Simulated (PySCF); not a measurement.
H₆Al₂O₂, singlet, geometry from GFN2-xTB (such geometries of metal compounds can be far from the true shape); DF-MN15/6-31G** (PySCF).

The PySCF input:
```python
from pyscf import gto, scf, dft

mol = gto.M(
    atom='''
Al    1.36847946    0.15965929    0.00308650
Al   -1.36847946   -0.15965929   -0.00308650
O    -0.14081808    1.20708910   -0.00529499
H    -0.25165723    2.15719961   -0.00946273
H     2.06409913    0.24681461    1.37200260
H     2.07156492    0.23568967   -1.36267493
O     0.14081808   -1.20708910    0.00529499
H     0.25165723   -2.15719961    0.00946273
H    -2.07156492   -0.23568967    1.36267493
H    -2.06409913   -0.24681461   -1.37200260
''',
    basis='6-31g**',
    verbose=3,
)

mf = dft.RKS(mol)
mf.xc = 'mn15'
mf.grids.level = 7
mf = mf.density_fit(auxbasis='def2-universal-jkfit')
mf.kernel()
mf.analyze()
```

It wrote (shortened):

```
converged SCF energy = -638.65115145238
**** MO energy ****
MO #1   energy= -55.2666217781285  occ= 2
MO #2   energy= -55.2666145524774  occ= 2
MO #3   energy= -18.8722143674933  occ= 2
MO #4   energy= -18.8721648721885  occ= 2
MO #5   energy= -4.04028510769563  occ= 2
MO #6   energy= -4.04025726828213  occ= 2
MO #7   energy= -2.73085996769544  occ= 2
MO #8   energy= -2.73080827055907  occ= 2
MO #9   energy= -2.72924528030396  occ= 2
MO #10  energy= -2.72879211093933  occ= 2
MO #11  energy= -2.72420477763762  occ= 2
MO #12  energy= -2.72417685270091  occ= 2
MO #13  energy= -1.0839708398155   occ= 2
MO #14  energy= -1.05990458194693  occ= 2
MO #15  energy= -0.657816447758147 occ= 2
MO #16  energy= -0.558496506159348 occ= 2
MO #17  energy= -0.522433718337343 occ= 2
MO #18  energy= -0.473564973699677 occ= 2
MO #19  energy= -0.456183358863849 occ= 2
MO #20  energy= -0.409517686567474 occ= 2
MO #21  energy= -0.39261242179737  occ= 2
MO #22  energy= -0.357434338285914 occ= 2
MO #23  energy= -0.318284303363704 occ= 2
MO #24  energy= -0.302022657766591 occ= 2
MO #25  energy= 0.0125299848729834 occ= 0
MO #26  energy= 0.0563432596108081 occ= 0
MO #27  energy= 0.0571415376067001 occ= 0
MO #28  energy= 0.0937275442375729 occ= 0
MO #29  energy= 0.0963239743433076 occ= 0
MO #30  energy= 0.148676472930262  occ= 0
MO #31  energy= 0.161283989564639  occ= 0
MO #32  energy= 0.180142094900473  occ= 0
 ** Mulliken atomic charges  **
charge of    0Al =      0.68970
charge of    1Al =      0.68970
charge of    2O =     -0.68436
charge of    3H =      0.36548
charge of    4H =     -0.18541
charge of    5H =     -0.18541
charge of    6O =     -0.68436
charge of    7H =      0.36548
charge of    8H =     -0.18541
charge of    9H =     -0.18541
Dipole moment(X, Y, Z, Debye): -0.00000, -0.00000,  0.00000
```
